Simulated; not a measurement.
Pu69+, configuration [Ar] 3d7. Method: Dirac Kohn-Sham, PBE, spin-unpolarised, spherical densities, point nucleus; open shells fill j = l - 1/2 first; computed with a radial shooting solver on a logarithmic mesh with Libxc functionals.

Radial electron density D(r) = 4 pi r^2 rho(r):

| r (bohr) | D(r) (e/bohr) |
|---|---|
| 0.001133 | 30.41 |
| 0.001267 | 34.88 |
| 0.001406 | 39.52 |
| 0.001572 | 45.06 |
| 0.001745 | 50.73 |
| 0.001952 | 57.40 |
| 0.002165 | 64.11 |
| 0.002422 | 71.87 |
| 0.002688 | 79.50 |
| 0.003006 | 88.10 |
| 0.003336 | 96.30 |
| 0.003731 | 105.2 |
| 0.00414 | 113.3 |
| 0.00463 | 121.7 |
| 0.005138 | 128.8 |
| 0.005747 | 135.5 |
| 0.006377 | 140.5 |
| 0.007132 | 144.2 |
| 0.007914 | 146.1 |
| 0.008852 | 146.2 |
| 0.009822 | 144.6 |
| 0.01099 | 141.3 |
| 0.01219 | 137.3 |
| 0.01363 | 132.6 |
| 0.01513 | 128.9 |
| 0.01692 | 126.4 |
| 0.01878 | 126.3 |
| 0.021 | 129.4 |
| 0.0233 | 135.3 |
| 0.02607 | 144.3 |
| 0.02892 | 154.2 |
| 0.03235 | 164.3 |
| 0.0359 | 171.3 |
| 0.04015 | 174.0 |
| 0.04455 | 170.9 |
| 0.04983 | 161.6 |
| 0.05529 | 149.0 |
| 0.06185 | 134.3 |
| 0.06862 | 122.9 |
| 0.07676 | 116.3 |
| 0.08517 | 116.4 |
| 0.09526 | 121.7 |
| 0.1057 | 127.7 |
| 0.1182 | 130.1 |
| 0.1312 | 124.9 |
| 0.1467 | 109.9 |
| 0.1628 | 89.03 |
| 0.1821 | 63.55 |
| 0.2021 | 41.52 |
| 0.226 | 23.00 |
| 0.2508 | 11.62 |
| 0.2805 | 4.752 |
| 0.3113 | 1.762 |
| 0.3482 | 0.4989 |
| 0.3863 | 0.1268 |
| 0.4321 | 0.02291 |
| 0.4794 | 0.003672 |

D(r) has 3 maxima, at r = 0.00844, 0.0398, 0.116 bohr, and minima at 0.0179, 0.0805 bohr, inside which lie 2.11, 11.19 electrons.

Cost: the run behind this took 0.05 s (wall time) on one thread (processor not recorded).
